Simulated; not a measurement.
`COB(N)O` + `CC(C)C(N)=O` → `COB(O)C(C)C` + `NC(N)=O`  (formal exchange of groups at a B–N bond)

Calculated with an electronic-structure code (gas phase, PBE0-D4/def2-TZVP geometries, no zero-point term in ΔE). CCSD(T)/CBS is the MP2 limit (def2-TZVPP, def2-QZVPP) plus CCSD(T) − MP2 in def2-TZVPP, frozen cores. DFT in def2-TZVPP. HSE06 is defined as in plane-wave codes. One conformer a species, not always the lowest.

```csv
level,ΔE (kJ/mol)
BHLYP-D4,81.1
HSE06,75.7
RPA@PBE/def2-TZVPP,79.7
CCSD/def2-TZVPP,81.7
```

(1) What does CCSD(T)/CBS give? (Estimate.)

Largest T1 diagnostic among the species: 0.014.

## Answers

(1) Computed: +83.0 kJ/mol. The listed levels differ from it by -1.9, -7.3, -3.3, -1.3 kJ/mol.

Leaving LDA and LC-ωPBE aside and taking each functional with its dispersion term where it has one, the values, not all of them listed here, spread over 10.1 kJ/mol, from revPBE-D4 to B2PLYP. At CCSD(T), def2-SVP lies −4.1 kJ/mol from the extrapolated value and def2-TZVPP −1.7 kJ/mol. From BLYP to BHLYP (50 % exact exchange), in def2-TZVPP and without D4, ΔE moves by +4.3 kJ/mol.

CCSD(T)/CBS has its own doubt, a few kJ/mol and more with outer-core shells, so smaller differences from it don't rank the levels.

Wall-clock times of runs on species here: PBE0-D4/def2-TZVP vibrational analysis (3 runs), 42 s to 1.9 min each. They ran on 2 to 4 threads of AMD EPYC 7R13 or Arm Neoverse V1 (where recorded), plus one NVIDIA H100 GPU for one of the runs. Some shared hosts and GPUs; development build.
